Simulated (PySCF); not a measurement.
Species: C7H12N (doublet state).
Cartesian coordinates in Å at the GFN2-xTB level; atoms count from 1:
```
atom  x, y, z in Å
C1     2.627   -0.414   -0.375
C2     1.153   -0.766   -0.535
C3     0.279   -0.006    0.463
C4     0.061    1.502    0.180
C5    -1.429    1.180    0.068
N6    -2.510    1.832   -0.151
C7    -1.203   -0.187    0.314
C8    -2.067   -1.375    0.374
H9     2.784    0.653   -0.511
H10    2.977   -0.687    0.618
H11    3.227   -0.946   -1.109
H12    1.014   -1.839   -0.380
H13    0.823   -0.528   -1.549
H14    0.643   -0.209    1.477
H15    0.511    1.858   -0.745
H16    0.326    2.174    0.995
H17   -2.371    2.829   -0.295
H18   -3.109   -1.077    0.292
H19   -1.828   -2.064   -0.440
H20   -1.912   -1.919    1.308
```

The hyperfine couplings belong to this conformer and change with its torsions.

The species is `[H]/N=C1\C[C@H](CC)[C]1C` [radical].

Computed with UKS B3LYP, pcH-1 on C H N, non-relativistic, mean-field spin-orbit, GIAO in PySCF 2.14.0. Geometry: GFN2-xTB, one conformer, isolated molecule. Couplings are sensitive to structure, and on GFN2-xTB geometries they can be far from those on DFT ones. No stability test was run, so a lower SCF solution isn't excluded.

Principal values of hyperfine tensors in MHz (contact and dipolar terms together), for some of the nuclei:

| atom | isotope | A1 | A2 | A3 |
| --- | --- | --- | --- | --- |
| H14 | 1H | 75.04 | 75.58 | 84.84 |
| H20 | 1H | 65.74 | 66.76 | 76.22 |
| C7 | 13C | 7.33 | 9.29 | 182.06 |
| C5 | 13C | -65.32 | -39.54 | -29.62 |
| C2 | 13C | 33.34 | 33.57 | 44.26 |
| H17 | 1H | -54.83 | -34.61 | -1.25 |
| C3 | 13C | -26.41 | -24.02 | -22.68 |
| C8 | 13C | -24.18 | -21.63 | -21.27 |

Split each tensor into its isotropic and traceless parts, and turn a_iso into mT with g = 2.0033.

a_iso is a third of the trace, T = A − a_iso, and a(mT) = a(MHz)/(g × 13.996).

```json
{"atom": "H14", "a_iso (MHz)": "78.49", "a_iso (mT)": "2.799", "T1": "-3.45", "T2": "-2.91", "T3": "6.35"}
{"atom": "H20", "a_iso (MHz)": "69.57", "a_iso (mT)": "2.481", "T1": "-3.83", "T2": "-2.82", "T3": "6.65"}
{"atom": "C7", "a_iso (MHz)": "66.23", "a_iso (mT)": "2.362", "T1": "-58.90", "T2": "-56.93", "T3": "115.83"}
{"atom": "C5", "a_iso (MHz)": "-44.83", "a_iso (mT)": "-1.599", "T1": "-20.49", "T2": "5.29", "T3": "15.21"}
{"atom": "C2", "a_iso (MHz)": "37.05", "a_iso (mT)": "1.322", "T1": "-3.72", "T2": "-3.49", "T3": "7.20"}
{"atom": "H17", "a_iso (MHz)": "-30.23", "a_iso (mT)": "-1.078", "T1": "-24.60", "T2": "-4.38", "T3": "28.98"}
{"atom": "C3", "a_iso (MHz)": "-24.37", "a_iso (mT)": "-0.869", "T1": "-2.04", "T2": "0.35", "T3": "1.69"}
{"atom": "C8", "a_iso (MHz)": "-22.36", "a_iso (mT)": "-0.797", "T1": "-1.82", "T2": "0.73", "T3": "1.09"}
```

What spin density at the nucleus of C8 lies behind its contact coupling (g_N = 1.40482)?

a_FC = 800.24 MHz bohr³ × g_N × ρ(0)/(2S). With a_FC = -22.36 MHz and 2S = 1, ρ(0) = -0.01989 bohr⁻³.

H19 (1H, g_N = 5.58569) isn't in the table. Its spin density at the nucleus is 0.0201 bohr⁻³. What is its contact coupling?

By the same relation, a_FC = 89.9 MHz. Its full tensor has the principal values 85.92, 87.01, 96.64 MHz.

Which nucleus of the table has the largest anisotropic coupling, and what is its form?

C7: -58.9, -56.9, 115.8 MHz, axial, in the ratio −1:−1:+2, the form that spin in one p orbital centred on that nucleus gives.

In a single crystal, with the field along each principal axis of the tensor of H14 in turn, what first-order splitting does this nucleus give (isotropic g, quadrupole terms neglected)?

2 lines (I = 1/2), spaced by |A_i|/(g × 13.996): 2.68, 2.70, 3.03 mT along the axes of A1, A2 and A3.

Run time: the PySCF run behind this (20 atoms in its input) took 90 s (wall time) on one thread of Arm Neoverse V2, with a peak memory of 1.1 GiB. The host was shared with other jobs.
